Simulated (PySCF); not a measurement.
## How methods differ on the ionisation energy of Po

Po [Xe] 4f14 5d10 6s2 6p4 (3P) → Po⁺ [Xe] 4f14 5d10 6s2 6p3 (4S), as a difference of total energies. Calculation: PySCF 2.14, in x2c-TZVPPall; scalar relativity by spin-free X2C-1e. Correlated levels: valence: [Xe] 4f14 5d10 frozen. The calculations carry no spin-orbit coupling.

```
           method  ionisation energy (eV)  difference from reference (eV)
              UHF                   7.287                          -1.131
    MP2 (valence)                   7.894                          -0.524
SCS-MP2 (valence)                   7.948                          -0.470
   CCSD (valence)                   8.012                          -0.406
CCSD(T) (valence)                   8.037                          -0.381
```

Reference: 8.418 eV (measured; NIST Atomic Spectra Database, ionization energies).

Spin-orbit coupling is strong in these open shells (close to jj coupling). The scalar numbers leave it out and a first-order estimate fails, so it can dominate the gap to the real levels.

Errors of the correlated levels include the incompleteness of this basis and the frozen core.
